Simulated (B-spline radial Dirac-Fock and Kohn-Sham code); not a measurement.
## Ra⁺: non-radiative channels of the 4p3/2 vacancy

System: the Ra⁺ ion, [Rn] 7s1.

These are calculated numbers from a radial B-spline solver; the model is one-electron (LDA, Dirac) transition rates at Dirac-Fock energies. Kinetic energies are configuration averages from the vacuum level; the two-hole energies are estimated from single-hole states.

| transition | kinetic energy (eV) | width (meV) | share (%) |
| --- | --- | --- | --- |
| N3-N4O2 | 7.40 | 167 | 1.8 |
| N3-N5O2 | 40.35 | 1150 | 12.6 |
| N3-N4O3 | 47.66 | 487 | 5.3 |
| N3-N5O3 | 81.12 | 1340 | 14.7 |
| N3-N4O4 | 138.0 | 159 | 1.7 |
| N3-N4O5 | 143.6 | 252 | 2.8 |
| N3-N5O4 | 170.8 | 1100 | 12.1 |
| N3-N5O5 | 177.1 | 1330 | 14.5 |
| N3-N5P1 | – | 193 | 2.1 |
| N3-N5P2 | 234.0 | 169 | 1.9 |
| N3-N5P3 | 241.0 | 180 | 2.0 |
| N3-N7O1 | 310.4 | 176 | 1.9 |
| N3-N7O2 | 369.5 | 147 | 1.6 |
| N3-N6O3 | 402.1 | 491 | 5.4 |
| N3-N7O3 | 410.1 | 599 | 6.6 |
| N3-N7O5 | 506.1 | 99.9 | 1.1 |

A dash stands for an energy that rests on an unreliable hole state.

Coster-Kronig rates are the weakest part of this model and often come out 1.5 to 2.5 times too large. The listed channels hold 88 % of the non-radiative rate. Summed by principal shells, of 9.13 eV in all: NNO 84.7 %, NNP 9.1 %, NOO 3.9 %, NNN 1.2 %, NOP 0.7 %, NNQ 0.2 %.
